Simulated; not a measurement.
The gradient vanishes at this geometry of O2W (point group D∞h).

```xyz
3

O      0.0000     0.0000    -1.7876
W      0.0000     0.0000     0.0000
O      0.0000     0.0000     1.7876
```
Charge 0, spin multiplicity 1.

**Question.** Is this stationary point a minimum or a saddle point for PBE-D3(BJ)/def2-TZVP with def2 ECPs, restricted? Give the evidence from the Hessian.

**Answer.** Saddle of order 2, 299i, 299i cm⁻¹. Modes (cm⁻¹): 299i, 299i, 743, 930. The lowest imaginary mode moves mainly O1, O3. Stepping along it and relaxing lowers the energy by 83.6 kcal/mol: the network is kept, and the end is a bent chain O–W–O (that point against this one: O–W 1.70 against 1.79 Å; sorted bond angles differing by up to 76°), and the point group is then C2v (minimum). The finite-difference Hessian keeps the D3 coordination weights fixed. Spin–orbit coupling is left out, which matters for heavy atoms. The multiplicity was held at 1; other spin states were not compared, and one may lie lower.
